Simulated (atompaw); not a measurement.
# Plane-wave convergence, PAW (atompaw) potential for erbium (Er)

* Element: erbium (Er)
* Generator: atompaw 4.2.0.5
* Type: PAW
* Functional: PBE
* Relativity: scalar-relativistic
* Frozen core: [Kr] 4d10
* Valence charge: 22
* Reference configuration: 4f12 5s2 5p6 5d0 6s1 6p1
* Partial waves: 5s (bound): rc 2.15 bohr; 6s (bound): rc 3.00 bohr; 5p (bound): rc 1.55 bohr; 6p (bound): rc 2.80 bohr; 5d (bound, empty): rc 3.00 bohr; 5d channel at 1.95 Ry: rc 3.00 bohr; 4f (bound): rc 1.25 bohr; 4f channel at 0.1 Ry: rc 1.25 bohr
* Local potential: ultrasoft scheme with l = 4 at 0 Ry, radius 2.60 bohr
* Core correction: smooth core density matched at 1.90 bohr
* Augmentation charge: sinc compensation charge, radius 2.45 bohr; PAW radius 3.00 bohr; waves and projectors: custom polynom vanderbiltortho

The pseudo-atom Hamiltonian at the reference potential is diagonalised in spherical Bessel functions j_l(qr) that vanish at 20 bohr, with q² up to the cutoff. All-electron valence levels (Ry): 5s -3.9266, 6s -0.3441, 5p -2.0530, 6p -0.1317, 5d -0.1450, 4f -0.3414.

Q: How do the lowest levels (Ry) of each channel move with the cutoff, and are there ghosts?

A:

```json
{"cutoff (Ry)": "8", "s #1": "-3.9038", "s #2": "-0.3440", "s #3": "-0.0277", "p #1": "-1.5559", "p #2": "-0.1310", "d #1": "-0.1426", "d #2": "0.0274", "f #1": "0.0735", "f #2": "0.1832", "Σ f·Δε (mRy)": "8007.3"}
{"cutoff (Ry)": "18", "s #1": "-3.9261", "s #2": "-0.3441", "s #3": "-0.0277", "p #1": "-2.0511", "p #2": "-0.1316", "d #1": "-0.1450", "d #2": "0.0271", "f #1": "0.0735", "f #2": "0.1832", "Σ f·Δε (mRy)": "4991.0"}
{"cutoff (Ry)": "30", "s #1": "-3.9266", "s #2": "-0.3441", "s #3": "-0.0277", "p #1": "-2.0524", "p #2": "-0.1317", "d #1": "-0.1450", "d #2": "0.0271", "f #1": "0.0735", "f #2": "0.1830", "Σ f·Δε (mRy)": "4981.7"}
{"cutoff (Ry)": "50", "s #1": "-3.9266", "s #2": "-0.3441", "s #3": "-0.0277", "p #1": "-2.0530", "p #2": "-0.1317", "d #1": "-0.1450", "d #2": "0.0271", "f #1": "-0.1422", "f #2": "0.0737", "Σ f·Δε (mRy)": "2391.0"}
{"cutoff (Ry)": "80", "s #1": "-3.9266", "s #2": "-0.3441", "s #3": "-0.0277", "p #1": "-2.0530", "p #2": "-0.1317", "d #1": "-0.1450", "d #2": "0.0271", "f #1": "-0.3347", "f #2": "0.0736", "Σ f·Δε (mRy)": "80.4"}
{"cutoff (Ry)": "120", "s #1": "-3.9266", "s #2": "-0.3441", "s #3": "-0.0277", "p #1": "-2.0530", "p #2": "-0.1317", "d #1": "-0.1450", "d #2": "0.0271", "f #1": "-0.3401", "f #2": "0.0736", "Σ f·Δε (mRy)": "16.1"}
{"cutoff (Ry)": "180", "s #1": "-3.9266", "s #2": "-0.3441", "s #3": "-0.0277", "p #1": "-2.0530", "p #2": "-0.1317", "d #1": "-0.1450", "d #2": "0.0271", "f #1": "-0.3411", "f #2": "0.0736", "Σ f·Δε (mRy)": "3.4"}
{"cutoff (Ry)": "300", "s #1": "-3.9266", "s #2": "-0.3441", "s #3": "-0.0277", "p #1": "-2.0530", "p #2": "-0.1317", "d #1": "-0.1450", "d #2": "0.0271", "f #1": "-0.3414", "f #2": "0.0736", "Σ f·Δε (mRy)": "0.1"}
{"cutoff (Ry)": "400", "s #1": "-3.9266", "s #2": "-0.3441", "s #3": "-0.0277", "p #1": "-2.0530", "p #2": "-0.1317", "d #1": "-0.1450", "d #2": "0.0271", "f #1": "-0.3414", "f #2": "0.0736", "Σ f·Δε (mRy)": "0.0"}
```

Result: no extra level below or beside the all-electron valence levels (s, p, d, f tested); 10 mRy is reached at 140 Ry and 1 mRy at 230 Ry.

Run time: the atompaw run behind this took 2.2 min on one thread (processor not recorded).
